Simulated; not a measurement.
Task: The mean radii <r> (bohr) of the occupied orbitals of an atom or ion are listed with their occupations. All-electron calculation, scalar-relativistic Kohn-Sham, LDA (Slater exchange, Perdew-Wang correlation), spin-polarised, spherical densities, point nucleus. Program: a radial shooting solver on a logarithmic mesh with Libxc functionals.

| orbital | occ. | <r> |
|---|---|---|
| 1s up | 1 | 0.01529 |
| 1s down | 1 | 0.01529 |
| 2s up | 1 | 0.06431 |
| 2s down | 1 | 0.06431 |
| 2p up | 3 | 0.05884 |
| 2p down | 3 | 0.05884 |
| 3s up | 1 | 0.1660 |
| 3s down | 1 | 0.1660 |
| 3p up | 3 | 0.1686 |
| 3p down | 3 | 0.1686 |
| 3d up | 5 | 0.1529 |
| 3d down | 5 | 0.1529 |
| 4s up | 1 | 0.3634 |
| 4s down | 1 | 0.3634 |
| 4p up | 3 | 0.3887 |
| 4p down | 3 | 0.3887 |
| 4d up | 5 | 0.4066 |
| 4d down | 5 | 0.4066 |
| 4f up | 7 | 0.4178 |
| 4f down | 7 | 0.4178 |
| 5s up | 1 | 0.7878 |
| 5s down | 1 | 0.7878 |
| 5p up | 3 | 0.8948 |
| 5p down | 3 | 0.8946 |
| 5d up | 5 | 1.125 |
| 5d down | 5 | 1.123 |
| 6s up | 1 | 1.949 |
| 6s down | 1 | 1.945 |
| 6p up | 3 | 2.620 |
| 6p down | 2 | 2.640 |

Name the element and its charge. Open shells, if any, are filled with parallel spins first.

Result: Z = 85, astatine, charge 0: At in [Hg] 6p5. The 1s radius gives Z: for a bare nucleus <r> = (2 gamma + 1)/(2Z) with gamma = sqrt(1 - (Z/c)^2), 0.01511 bohr for Z = 85, and screening makes it slightly larger (0.01529 here). The occupations add up to 85, and the charge is Z minus that.

The calculation behind this took 0.41 s (wall time) on one thread (processor not recorded).
